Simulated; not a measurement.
All-electron atom: neutral erbium in [Xe] 4f12 6s2. All-electron calculation, scalar-relativistic Kohn-Sham, PBE, spin-unpolarised, spherical densities, finite nucleus; Fermi nuclear charge, rms radius 5.2516 fm. Program: a radial shooting solver on a logarithmic mesh with Libxc functionals.

Unscreened Slater integrals over Kohn-Sham orbitals (cm^-1).

integral,value
"F0(4f,4f)",252160
"F2(4f,4f)",115940
"F4(4f,4f)",72055
"F6(4f,4f)",51654
"F0(4f,6s)",64718
"G3(4f,6s)",2097.2
"F0(4f,5p)",158240
"F2(4f,5p)",53547
"G2(4f,5p)",29362
"G4(4f,5p)",22105
"F0(4f,5s)",180980
"G3(4f,5s)",34502
"F0(6s,6s)",49350
"F0(6s,5p)",62406
"G1(6s,5p)",4222.8
"F0(6s,5s)",63270
"G0(6s,5s)",2090.0
"F0(5p,5p)",132290
"F2(5p,5p)",70738
"F0(5p,5s)",143070
"G1(5p,5s)",94509
"F0(5s,5s)",157610

Derived for the open shells (J is the average intra-shell exchange parameter used in DFT+U). 4f: F4/F2 = 0.621, F6/F2 = 0.446, J = (286 F2 + 195 F4 + 250 F6)/6435 = 9343 cm^-1.

The run behind this needed 0.16 s (wall time) on one thread (processor not recorded).
